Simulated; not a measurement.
Reactions of `C[B](Cl)[GeH3]`.

Program: an electronic-structure code. Geometries: PBE0-D4/def2-TZVP. ΔE: electronic, gas phase. CCSD(T)/CBS is the MP2 limit (def2-TZVPP, def2-QZVPP) plus CCSD(T) − MP2 in def2-TZVPP, frozen cores. This one scheme is used for every species, atoms too. No spin–orbit coupling; open shells (•) take unrestricted orbitals. Spin–orbit coupling would lower the free atoms: a little for Cl. Elements past krypton have def2 core potentials. For Br, Ge, Te outer-core shells are correlated without core-valence functions, so the limit isn't a true one: a few kJ/mol of doubt a bond, and 10 to 20 or more in all where bonds break to atoms. Scalar relativity is left out up to krypton. One conformer a species, not always the lowest.

**Question.** Order these by ΔE at CCSD(T)/CBS, lowest first. (Estimate.)
A. `C[B](Cl)[GeH3]` + `CO[SiH](O)F` → `CO[SiH](F)[O][GeH3]` + `CBCl`
B. `C[B](Cl)[GeH3]` + H₂ → `CBCl` + GeH₄
C. `C[B](Cl)[GeH3]` + HBr → `CB(Cl)Br` + GeH₄
D. `C[B](Cl)[GeH3]` + `[NH2][GeH2][F]` → `[F][GeH2][NH][GeH3]` + `CBCl`
E. `C[B](Cl)[GeH3]` + `N=C=O` → `CB(Cl)N=C=O` + GeH₄
F. `C[B](Cl)[GeH3]` → `C[B][GeH3]`• + Cl•
G. `C[B](Cl)[GeH3]` + `[GeH3][TeH]` → `[GeH3][Te][GeH3]` + `CBCl`

**Answer.** E (-113.3 kJ/mol), C (-87.8 kJ/mol), G (-78.6 kJ/mol), A (-46.2 kJ/mol), B (-26.2 kJ/mol), D (-15.7 kJ/mol), F (+519.8 kJ/mol).

Largest T1 diagnostic: 0.018, for `N=C=O`.

Wall-clock times of runs on species here: PBE0-D4/def2-TZVP vibrational analysis (15 runs), 0.15 s to 3.1 min each. They ran on 2 to 4 threads of various AMD EPYC and Arm Neoverse processors (where recorded), plus one NVIDIA H100 GPU for 2 of the runs. Some shared hosts and GPUs; development build.
